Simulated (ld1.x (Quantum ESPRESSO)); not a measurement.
# Er (Z = 68) ultrasoft: all-electron and pseudo phase curves

* Element: Er
* Generator: ld1.x (Quantum ESPRESSO) 7.5
* Type: ultrasoft
* Functional: LDA (PZ)
* Relativity: scalar-relativistic
* Frozen core: [Kr] 4d10 4f11
* Valence charge: 11
* Reference configuration: 5s2 5p6 5d1 6s2 6p0
* Partial waves: 5s (bound): rcut 1.70, rcutus 2.00 bohr; 6s (bound): rcut 1.70, rcutus 2.00 bohr; 5p (bound): rcut 1.90, rcutus 2.30 bohr; 6p (bound, empty): rcut 1.90, rcutus 2.30 bohr; 5d (bound): rcut 2.40, rcutus 2.60 bohr; 5d channel at 0.3 Ry: rcut 2.40, rcutus 2.60 bohr
* Local potential: all-electron potential smoothed inside 2.50 bohr (lloc = -1)
* Core correction: Bessel-smoothed model core, default radius (core density twice the valence density)
* Augmentation charge: built from norm-conserving waves at rcut, not smoothed further

The phase is arctan(r·u′/u) with u = r·R(r), unwrapped; energies in Ry, scanned from -6 to 5 Ry. A pole is an energy at which the radial function vanishes at the test radius. The pseudo phase is shifted by a multiple of π to meet the all-electron one at the reference energy, and phase errors are pseudo minus all-electron; the curves can meet again beyond the range given. Levels narrower than the energy grid can be missing from the lists of poles.

```csv
channel,radius (bohr),reference energy (Ry),"poles, all-electron","poles, pseudo",unbroken range about the reference energy with phases within 0.05 rad,phase error 1 Ry above the reference energy (rad)
s,2.86,-0.34,"-4.09, 2.31","-4.24, 1.65",not even at the reference energy,+0.416
p,2.86,-0.10,"-2.07, 3.74","-2.20, -0.88",not even at the reference energy,+1.088
d,2.86,-0.17,0.59,0.47,not even at the reference energy,-0.030
```

A Bessel basis up to 400 Ry misses an occupied level by 0.19 Ry, so cutoffs and ghosts were not judged. Its overlap operator is not positive definite in a basis up to 400 Ry (lowest eigenvalue s -0.27), so the file is unfit for use: the generalised eigenproblem breaks down once the basis is large enough, and its test numbers describe a broken file. The potential misses its own reference levels by up to 2.0 eV, so it is not fit for use.

Phases in the d channel:

| E (Ry) | all-electron | pseudo |
| --- | --- | --- |
| -6.00 | 1.425 | 1.425 |
| -5.74 | 1.422 | 1.422 |
| -5.48 | 1.418 | 1.418 |
| -5.22 | 1.414 | 1.414 |
| -4.96 | 1.410 | 1.409 |
| -4.70 | 1.405 | 1.405 |
| -4.44 | 1.400 | 1.399 |
| -4.18 | 1.395 | 1.394 |
| -3.92 | 1.388 | 1.387 |
| -3.66 | 1.381 | 1.380 |
| -3.40 | 1.373 | 1.372 |
| -3.14 | 1.365 | 1.362 |
| -2.88 | 1.354 | 1.351 |
| -2.62 | 1.342 | 1.338 |
| -2.36 | 1.327 | 1.323 |
| -2.10 | 1.309 | 1.303 |
| -1.84 | 1.286 | 1.278 |
| -1.58 | 1.256 | 1.244 |
| -1.32 | 1.213 | 1.193 |
| -1.06 | 1.145 | 1.111 |
| -0.80 | 1.024 | 0.948 |
| -0.54 | 0.739 | 0.504 |
| -0.28 | -0.126 | -0.624 |
| -0.02 | -1.076 | -1.259 |
| 0.24 | -1.400 | -1.475 |
| 0.50 | -1.539 | -1.582 |
| 0.76 | -1.621 | -1.653 |
| 1.02 | -1.683 | -1.709 |
| 1.28 | -1.737 | -1.763 |
| 1.54 | -1.794 | -1.820 |
| 1.80 | -1.860 | -1.890 |
| 2.06 | -1.950 | -1.985 |
| 2.32 | -2.086 | -2.130 |
| 2.58 | -2.330 | -2.379 |
| 2.84 | -2.809 | -2.834 |
| 3.10 | -3.514 | -3.465 |
| 3.36 | -4.010 | -3.936 |
| 3.62 | -4.260 | -4.193 |
| 3.88 | -4.396 | -4.339 |
| 4.14 | -4.480 | -4.429 |
| 4.40 | -4.537 | -4.492 |
| 4.66 | -4.579 | -4.537 |
| 4.92 | -4.612 | -4.572 |

Run time: the run behind this took 1.2 s of wall time on one thread (processor not recorded).
